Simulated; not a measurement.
The tennessine ion Ts5+, configuration [Rn] 5f14 6d(3/2: 4, 5/2: 5) 7s2 7p(1/2: 1, 3/2: 0) (not the ground configuration). Calculated with a radial shooting solver on a logarithmic mesh with Libxc functionals: Dirac Kohn-Sham, BLYP, spin-unpolarised, spherical densities, finite nucleus; Fermi nuclear charge, rms radius 6.13 fm (estimated from 0.836 A^(1/3) + 0.57 fm).

Spin-orbit splittings of the eigenvalues, e(l+1/2) - e(l-1/2), with zeta = 2 splitting/(2l+1) and mean radii in bohr:

[
 {"shell": "2p", "occ.": "6", "splitting (eV)": "14030", "zeta (eV)": "9353", "<r> j=l-1/2": "0.02800", "<r> j=l+1/2": "0.04237"},
 {"shell": "3p", "occ.": "6", "splitting (eV)": "3419", "zeta (eV)": "2279", "<r> j=l-1/2": "0.09028", "<r> j=l+1/2": "0.1159"},
 {"shell": "3d", "occ.": "10", "splitting (eV)": "547.9", "zeta (eV)": "219.1", "<r> j=l-1/2": "0.09850", "<r> j=l+1/2": "0.1053"},
 {"shell": "4p", "occ.": "6", "splitting (eV)": "988.7", "zeta (eV)": "659.2", "<r> j=l-1/2": "0.2060", "<r> j=l+1/2": "0.2522"},
 {"shell": "4d", "occ.": "10", "splitting (eV)": "151.1", "zeta (eV)": "60.43", "<r> j=l-1/2": "0.2430", "<r> j=l+1/2": "0.2549"},
 {"shell": "4f", "occ.": "14", "splitting (eV)": "45.09", "zeta (eV)": "12.88", "<r> j=l-1/2": "0.2337", "<r> j=l+1/2": "0.2392"},
 {"shell": "5p", "occ.": "6", "splitting (eV)": "292.7", "zeta (eV)": "195.1", "<r> j=l-1/2": "0.4189", "<r> j=l+1/2": "0.5070"},
 {"shell": "5d", "occ.": "10", "splitting (eV)": "39.96", "zeta (eV)": "15.98", "<r> j=l-1/2": "0.5305", "<r> j=l+1/2": "0.5554"},
 {"shell": "5f", "occ.": "14", "splitting (eV)": "9.171", "zeta (eV)": "2.620", "<r> j=l-1/2": "0.6192", "<r> j=l+1/2": "0.6335"},
 {"shell": "6p", "occ.": "6", "splitting (eV)": "69.08", "zeta (eV)": "46.06", "<r> j=l-1/2": "0.8651", "<r> j=l+1/2": "1.073"},
 {"shell": "6d", "occ.": "9", "splitting (eV)": "6.707", "zeta (eV)": "2.683", "<r> j=l-1/2": "1.270", "<r> j=l+1/2": "1.342"},
 {"shell": "7p", "occ.": "1", "splitting (eV)": "12.77", "zeta (eV)": "8.511", "<r> j=l-1/2": "1.934", "<r> j=l+1/2": "2.374"}
]

Cost: the run behind this took 0.28 s of wall time on one thread (processor not recorded).
